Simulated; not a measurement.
Program: an electronic-structure code. Geometries: PBE0-D4/def2-TZVP. ΔE: electronic, gas phase. CBS: MP2 limit from def2 TZ/QZ plus the TZ coupled-cluster correction, frozen cores. This one scheme is used for every species. Functionals use def2-TZVPP. Elements past krypton have def2 core potentials. For Te outer-core shells are correlated without core-valence functions, which leaves a few kJ/mol of doubt a bond. Each species was taken in one conformer, which may not be the lowest.

Reaction (ligand exchange at a B–C bond): `BCB` + `NC[TeH]` → `BNC[TeH]` + `BC`

`BCB`:

```xyz
9

B     0.491   -1.054    0.561
C     0.488    0.207   -0.340
B    -0.936    0.820   -0.341
H     0.227   -0.954    1.725
H     0.738   -2.137    0.116
H     0.931    0.071   -1.325
H     1.056    0.936    0.268
H    -1.573    0.915   -1.350
H    -1.422    1.197    0.686
```

`NC[TeH]`:

Z-matrix (Å, degrees):
```
C
Te 1 2.168
N 1 1.439 2 107.9
H 1 1.095 2 106.1 3 -125.7
H 1 1.088 2 107.3 3 117.9
H 2 1.660 1 93.9 3 146.0
H 3 1.012 1 111.4 2 166.7
H 3 1.012 1 111.6 2 -71.4
```

`BNC[TeH]`:

Z-matrix (Å, degrees):
```
C
N 1 1.428
Te 1 2.173 2 114.4
H 1 1.092 2 112.5 3 117.8
H 1 1.087 2 109.7 3 -120.8
B 2 1.388 1 126.0 3 115.3
H 2 1.009 1 114.0 3 -61.9
H 3 1.657 1 92.5 2 -64.4
H 6 1.198 2 118.7 1 0.6
H 6 1.195 2 118.7 1 -179.6
```

`BC`:

```xyz
7

B    -0.172    0.836   -0.211
C     0.070   -0.658    0.115
H     0.382    1.362   -1.134
H    -0.867    1.515    0.491
H     0.366   -1.278   -0.733
H     0.946   -0.633    0.788
H    -0.725   -1.144    0.684
```

Problem. Is it downhill or uphill in electronic energy at CCSD(T)/CBS, and by how much? (Estimate.)

Solution. The program gave: Downhill: ΔE = -142.7 kJ/mol.

Problem. What do these levels give: r2SCAN-D4, PBE0-D4, ωB97M-V, CCSD/def2-TZVPP, SCS-MP2/def2-QZVPP, HF/CBS(def2)? (An estimate is asked.)

Solution. The program gave: r2SCAN-D4 -145.0, PBE0-D4 -142.8, ωB97M-V -142.7, CCSD/def2-TZVPP -143.3, SCS-MP2/def2-QZVPP -144.2, HF/CBS(def2) -138.8 kJ/mol.

Largest T1 diagnostic among the species: 0.012.

In def2-TZVPP, CCSD(T) changes the Hartree–Fock value by −5.9 kJ/mol (the triples alone add −1.8 kJ/mol) and MP2 changes it by −7.3 kJ/mol.

Wall times of runs on species here (7 to 10 atoms): PBE0-D4/def2-TZVPP single point (4 runs), 1.3 to 2.6 s each on 2 to 4 threads; B97M-V/def2-TZVPP single point (3 runs), 3.1 to 9.5 s each on 2 threads; CCSD(T)/def2-QZVPP single point, 6.5 s on one NVIDIA H100 GPU, with 2 threads; MP2/def2-QZVPP single point (3 runs), 12 to 19 s each on 2 to 4 threads; PBE0-D4/def2-TZVP relaxation (4 runs), 12 to 34 s each on 2 to 4 threads; PBE0-D4/def2-TZVP vibrational analysis (3 runs), 38 to 93 s each on 2 threads. The processor was Arm Neoverse V1 (where recorded). Some hosts and some GPUs were shared, and the program was a development build.
